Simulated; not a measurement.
Reactions of FH$_{6}$NOSi$_{2}$, SMILES `N[SiH2][SiH](O)F`.

Calculated with an electronic-structure code (gas phase, PBE0-D4/def2-TZVP geometries, no zero-point term in ΔE). CCSD(T)/CBS is the MP2 limit (def2-TZVPP, def2-QZVPP) plus CCSD(T) − MP2 in def2-TZVPP, frozen cores. This one scheme is used for every species. For Ge, Se outer-core shells are correlated without core-valence functions, which leaves a few kJ/mol of doubt a bond. Scalar relativity is left out up to krypton. Each species was taken in one conformer, which may not be the lowest.

(1) Order these by ΔE at CCSD(T)/CBS, lowest first. (Estimate.)
A. `N[SiH2][SiH](O)F` + `O=CO[SiH2][SiH3]` → `N[SiH2][SiH2]F` + `O=C(O)O[SiH2][SiH3]`
B. `N[SiH2][SiH](O)F` + `[AlH2][O]P` → `N[SiH2]OP` + `O[SiH](F)[AlH2]`
C. `N[SiH2][SiH](O)F` + H₂Se → `N[SiH2][SeH]` + `O[SiH2]F`
D. `N[SiH2][SiH](O)F` + `N[SiH2]S` → `N[SiH2][SiH](O)S` + `N[SiH2]F`
E. `N[SiH2][SiH](O)F` + `[NH2][GeH2][OH]` → `N[SiH2][O][GeH2][NH2]` + `O[SiH2]F`
F. `N[SiH2][SiH](O)F` + `CO[SiH2]OC` → `CO[SiH2][SiH](O)F` + `CO[SiH2]N`
G. `N[SiH2][SiH](O)F` + `CC(Cl)=C=O` → `C[SiH](F)[SiH2]N` + `O=C=C(O)Cl`
H. `N[SiH2][SiH](O)F` + NH₃ → `N[SiH2]N` + `O[SiH2]F`

Largest T1 diagnostic: 0.016, for `O=CO[SiH2][SiH3]`.

## Answers

(1) E (-153.0 kJ/mol), C (-91.0 kJ/mol), H (-80.4 kJ/mol), D (-15.5 kJ/mol), F (+3.8 kJ/mol), B (+31.4 kJ/mol), A (+109.5 kJ/mol), G (+180.5 kJ/mol).

Wall-clock times of runs on species here (3 to 13 atoms): PBE0-D4/def2-TZVPP single point (23 runs), 0.46 to 4.5 s each on 2 to 4 threads, plus one NVIDIA H100 GPU for 3 of the runs; PBE0-D4/def2-TZVP vibrational analysis (17 runs), 4.5 s to 3.4 min each on 2 to 4 threads. They ran on various AMD EPYC, Arm Neoverse and Intel Xeon processors (where recorded). Some hosts and some GPUs were shared, so the times are rough. The program was a development build.
